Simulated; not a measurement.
The same path of CH4ClFN2Sn (10 atoms, charge 0, multiplicity 1) was run twice with different band settings. Lost on the way: Sn2–N6, C5–H9. Made: N4–H9.

Method: RKS PBE0-D4/def2-SVP.

Relaxed end points:

```xyz
10
Properties=species:S:1:pos:R:3
F -0.684 -2.431 1.483
Sn 0.237 -1.301 0.217
Cl 1.740 -2.794 -0.746
N -0.801 0.044 -0.901
C -0.220 1.182 -0.176
N 0.681 0.589 0.821
H -1.811 0.047 -1.015
H -1.010 1.783 0.315
H 0.333 1.851 -0.864
H 1.619 0.978 0.869
```

```xyz
10
Properties=species:S:1:pos:R:3
F -1.615 -2.240 -0.059
Sn 0.082 -2.084 0.969
Cl 1.586 -2.467 -0.909
N -0.206 0.086 -0.231
C -0.233 1.344 0.396
N 0.701 2.188 0.478
H -1.106 -0.262 -0.575
H -1.189 1.546 0.903
H 0.524 -0.047 -0.936
H 1.539 1.886 -0.032
```

Common settings: spring 5.0 eV/Å²; optimiser quadratic models (default); start path through a guess of the saddle point; force threshold 0.05 eV/Å; iteration limit 60; end points relaxed.

| run | movable images | climbing image |
| --- | --- | --- |
| 1 | 5 | yes |
| 2 | 6 | no |

What does each run give, and how far can it be trusted?

Run 1: converged after 42 iterations, highest image 1.647 eV above the first end. Neighbouring images differ by up to 1.9 eV, so the band resolves the path poorly. A vibrational analysis at the climbing image gives one clearly imaginary mode, 998i cm⁻¹: a first-order saddle point.
Run 2: converged after 22 iterations, highest image 0.735 eV above the first end. Neighbouring images differ by up to 2.1 eV, so the band resolves the path poorly. No image climbed, so the highest image needn't sit at the top of the path.
The orbitals stay closed-shell, which can raise the energy where a bond breaks towards radicals; this wasn't checked here.

Wall time of the runs: PBE0-D4/def2-SVP relaxation (2 runs, 10 atoms), 32 to 84 s each; PBE0-D4/def2-SVP vibrational analysis, 2.5 min; PBE0-D4/def2-SVP path search (2 runs, 10 atoms), 7.2 to 11 min each. They ran on 2 threads of Intel Xeon Platinum 8488C (Sapphire Rapids). Launch command: `dft run input.yaml --threads 2 --pin off --max-ram 3072MiB --backend cpu --events-out ev --progress --plain --runs-dir out`. This isn't a like-for-like benchmark. The hosts were shared with other jobs. The program was a development build.
